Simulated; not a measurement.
Species: Cs II. Configuration: [Kr] 4d9.5 5s2 5p6 5d0.5 (fractional occupations, a model configuration). All-electron calculation, Dirac Kohn-Sham, Wu-Cohen GGA, spin-unpolarised, spherical densities, point nucleus; open shells are shared between the two j in proportion to 2j + 1. Program: a radial shooting solver on a logarithmic mesh with Libxc functionals.

Normalised radial functions P(r) = r R(r) (large component), r in bohr:

r,5p3/2
0.004809,0.0069
0.006466,0.0118
0.008763,0.0201
0.01188,0.0334
0.0161,0.0537
0.02164,0.0819
0.02933,0.1187
0.03975,0.1573
0.05387,0.1813
0.07242,0.1646
0.09815,0.0786
0.133,-0.0759
0.1803,-0.2300
0.2424,-0.2527
0.3285,-0.0541
0.4452,0.2661
0.6034,0.4052
0.8112,0.1542
1.099,-0.3576
1.49,-0.7467
2.019,-0.7722
2.715,-0.5236
3.68,-0.2310
4.987,-0.0645
6.758,-0.0101
9.086,-0.0008
12.31,0.0000

5p3/2: eigenvalue -20.037 eV, 3 radial nodes at r = 0.116, 0.346, 0.895 bohr, <r> = 2.04 bohr, 90 % of the charge inside 2.99 bohr.

The run behind this took 0.18 s of wall time on one thread (processor not recorded).
